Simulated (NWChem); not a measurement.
```json
[
 {"": "A", "SMILES": "[TeH][SiH3]", "formula": "SiH4Te", "geometry optimised at": "PBE0/def2-SVP"},
 {"": "B", "SMILES": "S[TeH]", "formula": "H2TeS", "geometry optimised at": "PBE0/def2-SVP"},
 {"": "C", "SMILES": "[TeH]Cl", "formula": "HTeCl", "geometry optimised at": "PBE0/def2-SVP"},
 {"": "D", "SMILES": "[Br][Be][CH3]", "formula": "CH3BeBr", "geometry optimised at": "B3LYP/6-31G* (spherical d)"}
]
```

Question: Rank by lowest singlet excitation energy, lowest first, as NWChem gives it at PBE0/def2-SVPD, full TDDFT; def2 core potentials past Kr.

Answer: C (2.32 eV), B (3.22 eV), A (4.21 eV), D (7.06 eV)
